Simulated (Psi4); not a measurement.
Input for Psi4:
```
memory 2 GB

molecule {
1 1
  C    -1.08417464    0.00728085   -0.00679304
  Si    0.78388073   -0.00526421    0.00491151
  H    -1.48875612   -0.60148259   -0.82507737
  H    -1.48220116    1.02217807   -0.13099801
  H    -1.49832506   -0.39068170    0.92807251
}

set basis def2-svp

energy('r2scan')
print_variables()
```

Question: What does this run give for the nuclear repulsion energy, total energy, number of basis functions?

Answer: 
```
Item                              Value
-------------------------  ------------
nuclear repulsion energy     42.2939 Eh
total energy               -328.8670 Eh
number of basis functions            47
```
